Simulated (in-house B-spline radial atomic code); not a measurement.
Orbital energies and mean radii along the 88-electron series, configuration [Xe] 4f14 5d10 5f8 6s2. The effective charge is n√(-2ε), a non-relativistic measure. Computed with a radial B-spline atomic code at the basis-set limit: non-relativistic Hartree-Fock, average of the configuration, point nuclei.

For ions that NIST doesn't list, the configuration is carried over from the isoelectronic series.

This level leaves out relativity, spin-orbit splitting included, which matters for heavy ions.

| ion | Z | energy of 4d (Eh) | mean radius of 4d (bohr) | energy of 6s (Eh) | mean radius of 6s (bohr) | energy of 5s (Eh) | mean radius of 5s (bohr) | effective charge of 4d |
| --- | --- | --- | --- | --- | --- | --- | --- | --- |
| Lr15+ | 103 | -54.377 | 0.30439 | -10.422 | 1.2003 | -24.619 | 0.6232 | 41.714 |
| Rf16+ | 104 | -57.051 | 0.30013 | -11.357 | 1.1687 | -26.192 | 0.61278 | 42.728 |
| Db17+ | 105 | ? | ? | ? | ? | ? | ? | ? |
| Sg18+ | 106 | -62.608 | 0.29195 | -13.321 | 1.1109 | -29.474 | 0.59291 | 44.76 |
| Bh19+ | 107 | -65.489 | 0.28802 | -14.349 | 1.0845 | -31.183 | 0.58344 | 45.778 |
| Hs20+ | 108 | -68.438 | 0.2842 | -15.408 | 1.0594 | -32.935 | 0.57426 | 46.798 |
| Mt21+ | 109 | -71.455 | 0.28047 | -16.498 | 1.0356 | -34.732 | 0.56536 | 47.818 |
| Ds22+ | 110 | -74.538 | 0.27683 | -17.617 | 1.0131 | -36.573 | 0.55673 | 48.839 |
| Rg23+ | 111 | -77.689 | 0.27328 | -18.767 | 0.99156 | -38.457 | 0.54835 | 49.86 |
| Cn24+ | 112 | -80.906 | 0.26983 | -19.947 | 0.97107 | -40.384 | 0.54022 | 50.882 |
| Fl26+ | 114 | -87.538 | 0.26316 | -22.396 | 0.93282 | -44.366 | 0.52466 | 52.927 |
| Mc27+ | 115 | ? | ? | ? | ? | ? | ? | ? |
| Lv28+ | 116 | -94.434 | 0.25681 | -24.964 | 0.89778 | -48.519 | 0.50998 | 54.972 |
| Ts29+ | 117 | ? | ? | ? | ? | ? | ? | ? |
| Og30+ | 118 | -101.59 | 0.25075 | -27.649 | 0.86554 | -52.841 | 0.4961 | 57.017 |

**Question.** Fill in the row of Db17+.

**Answer.** energy of 4d (Eh): -59.795; mean radius of 4d (bohr): 0.29599; energy of 6s (Eh): -12.323; mean radius of 6s (bohr): 1.139; energy of 5s (Eh): -27.81; mean radius of 5s (bohr): 0.60269; effective charge of 4d: 43.743.

**Question.** Fill in the row of Mc27+.

**Answer.** energy of 4d (Eh): -90.953; mean radius of 4d (bohr): 0.25995; energy of 6s (Eh): -23.665; mean radius of 6s (bohr): 0.91492; energy of 5s (Eh): -46.422; mean radius of 5s (bohr): 0.51722; effective charge of 4d: 53.949.

**Question.** Fill in the row of Ts29+.

**Answer.** energy of 4d (Eh): -97.98; mean radius of 4d (bohr): 0.25374; energy of 6s (Eh): -26.292; mean radius of 6s (bohr): 0.88133; energy of 5s (Eh): -50.659; mean radius of 5s (bohr): 0.50294; effective charge of 4d: 55.994.

**Question.** How does the screening of 4d change?

**Answer.** Z less the effective charge goes from 61.29 at Z = 103 to 60.98 at Z = 118.

Time and hardware: 15 timed runs behind this needed 0.07 to 0.15 s of wall time each (median 0.13 s), on one thread (processor not recorded).
